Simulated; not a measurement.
Reaction (substitution at a C–C bond): `C#CCCCO` + `[AsH3]` → `OCC[AsH2]` + `C#CC`

Gas-phase electronic energies from the program, PBE0-D4/def2-TZVP geometries. CCSD(T)/CBS adds triple-zeta CCSD(T) − MP2 to the extrapolated MP2 energy (def2 sets, frozen cores). This one scheme is used for every species. DFT in def2-TZVPP. B3LYP here is the variant with VWN-RPA as its local correlation; programs differ in this. HSE06 is defined as in plane-wave codes. For As outer-core shells are correlated without core-valence functions, which leaves a few kJ/mol of doubt a bond. Scalar relativity is left out up to krypton. Each species was taken in one conformer, which may not be the lowest.

Q: Is it downhill or uphill in electronic energy at CCSD(T)/CBS, and by how much? (Best estimate.)

A: Computed: Downhill: ΔE = -9.6 kJ/mol.

Q: What do these levels give: LDA (SPW92), r2SCAN-D4, B3LYP-D4, r2SCANh-D4, CAM-B3LYP-D4, ωB97X-V, B2PLYP, PBE0, r2SCAN0, HSE06, RPA@PBE/def2-TZVPP, MP2/def2-SVP? (An estimate is asked.)

A: Computed: LDA (SPW92) -4.0, r2SCAN-D4 -9.6, B3LYP-D4 -10.4, r2SCANh-D4 -9.2, CAM-B3LYP-D4 -6.9, ωB97X-V -7.3, B2PLYP -10.7, PBE0 -9.0, r2SCAN0 -9.0, HSE06 -9.2, RPA@PBE/def2-TZVPP -7.4, MP2/def2-SVP 1.7 kJ/mol.

Largest T1 diagnostic among the species: 0.011.

From BLYP to BHLYP (50 % exact exchange), in def2-TZVPP and without D4, ΔE moves by +4.0 kJ/mol. In def2-TZVPP, CCSD(T) changes the Hartree–Fock value by −3.5 kJ/mol (the triples alone add −0.5 kJ/mol) and MP2 changes it by −7.1 kJ/mol.

Wall-clock times of runs on species here (4 to 14 atoms): PBE0-D4/def2-TZVPP single point (4 runs), 0.35 to 4.1 s each; r2SCAN-D4/def2-TZVPP single point (4 runs), 0.65 to 7 s each; wB97X-V/def2-TZVPP single point (4 runs), 0.8 to 11 s each; PBE0-D4/def2-TZVP vibrational analysis (4 runs), 4.7 s to 4.7 min each. They ran on 2 to 4 threads of Arm Neoverse V1 (where recorded). Some hosts were shared, so the times are rough. The program was a development build.
